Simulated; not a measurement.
Reactions of GaH3S, SMILES `[SH][GaH2]`.

Isolated molecules relaxed with PBE0-D4/def2-TZVP; ΔE leaves out vibrations. CCSD(T)/CBS is the MP2 limit (def2-TZVPP, def2-QZVPP) plus CCSD(T) − MP2 in def2-TZVPP, frozen cores. This one scheme is used for every species. Functionals use def2-TZVPP. No spin–orbit coupling; open shells (•) take unrestricted orbitals. For Ga, Ge outer-core shells are correlated without core-valence functions, which leaves a few kJ/mol of doubt a bond. Scalar relativity is left out up to krypton. Each species was taken in one conformer, which may not be the lowest. Close contacts that the SMILES don't draw, and that count in the energies: Ga···O 2.21 Å in `OB[NH][GaH2]`; Ga···N 2.54 Å in `C[CH](N)[GaH2]`; Ga···O 2.32 Å in `C[CH](O)[GaH2]`.

```
                                                                           reaction  PBE0-D4 (kcal/mol)  ωB97X-V (kcal/mol)  CCSD/CBS(def2) (kcal/mol)  PBE-D4 (kcal/mol)  CCSD(T)/CBS(def2) (kcal/mol)
               `[SH][GaH2]` + `FC([SiH3])[SiH2]S` → `[SiH3][GaH][SH]` + `FC[SiH2]S`                -9.7                -7.6                       -8.7               -9.8                          -8.5
                                        `[SH][GaH2]` + `NBO` → `OB[NH][GaH2]` + H₂S                17.7                15.5                       15.4               18.4                          15.1
                     `[SH][GaH2]` + `C#CCOC(=O)OC` → `C#[C][GaH][SH]` + `COC(=O)OC`               -14.7               -15.5                      -17.4              -14.0                         -17.5
                                     `[SH][GaH2]` + `N=CO` → `O/C=[N]/[GaH2]` + H₂S                17.0                15.8                       16.0               16.2                          15.8
                                      `[SH][GaH2]` + `CCN` → `C[CH](N)[GaH2]` + H₂S                32.9                33.4                       32.6               30.5                          31.6
                                `[SH][GaH2]` + `CCC(C)O` → `C[CH](O)[GaH2]` + `CCS`                38.3                38.2                       38.5               35.7                          37.7
                                                 `[SH][GaH2]` → `[GaH2]`• + `[SH]`•                91.6                93.4                       93.0               92.5                          95.6
`[SH][GaH2]` + `[SiH3][N]([SiH3])[GeH3]` → `[SiH3][N]([SiH3])[GaH2]` + `[SH][GeH3]`                 2.0                 2.4                        2.3                1.5                           2.1
                                           `[SH][GaH2]` + PH₃ → `[PH2][GaH2]` + H₂S                12.4                13.3                       13.2               12.2                          13.1
                                          `[SH][GaH2]` + `PP` → `P[PH][GaH2]` + H₂S                11.4                13.6                       13.1               10.9                          11.9
```

Largest T1 diagnostic: 0.016, for `O/C=[N]/[GaH2]`.

Wall-clock times of runs on species here (2 to 15 atoms): PBE-D4/def2-TZVPP single point (26 runs), 0.2 to 4.3 s each on 2 to 4 threads, plus one NVIDIA H100 GPU for one of the runs; PBE0-D4/def2-TZVPP single point (26 runs), 0.25 to 7 s each on 2 to 4 threads, plus one NVIDIA H100 GPU for one of the runs; CCSD(T)/def2-QZVPP single point (7 runs), 5.5 s to 9.2 min each on 2 threads, plus one NVIDIA H100 GPU for one of the runs; MP2/def2-QZVPP single point (19 runs), 6.5 to 39 s each on 2 to 4 threads, plus one NVIDIA H100 GPU for 3 of the runs; PBE0-D4/def2-TZVP relaxation (26 runs), 0.6 s to 2.6 min each on 2 to 4 threads, plus one NVIDIA H100 GPU for 3 of the runs; PBE0-D4/def2-TZVP vibrational analysis (23 runs), 2.9 s to 4 min each on 2 to 4 threads, plus one NVIDIA H100 GPU for 2 of the runs. They ran on various AMD EPYC, Arm Neoverse and Intel Xeon processors (where recorded). Some hosts and some GPUs were shared, so the times are rough. The program was a development build.
